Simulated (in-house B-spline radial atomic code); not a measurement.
**Ionising Sg3+ with different functionals**

Computed with a radial B-spline atomic code at the basis-set limit: scalar-relativistic (spin-free X2C) Hamiltonian, Fermi nucleus of rms radius 5.96664 fm, spin-polarised at highest spin, spherical fractional occupations for the functionals, and exact exchange of hybrids averaged over the configuration. The ionisation energy is the difference of two self-consistent energies, [Rn] 5f14 6d3 → [Rn] 5f14 6d2, without Breit or QED terms; ε is the level of the shell that loses the electron (its least bound occupied spin orbital). There is no spin-orbit coupling in this Hamiltonian.

```
   method                    rung  ΔSCF (eV)  -ε(6d) (eV)
     PBE0           global hybrid          ?            ?
    B3LYP           global hybrid      35.22        30.98
    TPSSh           global hybrid      35.13        30.36
BHandHLYP           global hybrid          ?            ?
  r2SCAN0           global hybrid      35.27        31.41
    B97-1           global hybrid      34.95        30.81
    HSE06  range-separated hybrid      35.19        30.86
    wB97X  range-separated hybrid      34.67        33.34
CAM-B3LYP  range-separated hybrid      35.16        32.65
  LC-wPBE  range-separated hybrid      35.09        34.07
```

What does PBE0 give?

ΔSCF 35.21 eV, and -ε(6d) = 31.30 eV.

What does BHandHLYP give?

ΔSCF 34.97 eV, and -ε(6d) = 32.46 eV.

Among the functionals, which spreads more, the ΔSCF values or the orbital energies?

The orbital energies: ΔSCF values span about 0.60 eV and the orbital energies 3.71 eV; here energy differences depend much less on the functional than eigenvalues do.

How do they compare with the NIST value?

NIST lists 35.5 eV ± 0.5 (semi-empirical, ground level to ground level). Errors run from -0.83 to -0.23 eV; all lie within about twice that uncertainty, so the table can't rank the methods.

Cost: 10 timed runs behind this took 1.3 to 11 s of wall time each (median 1.8 s), on one thread (processor not recorded).
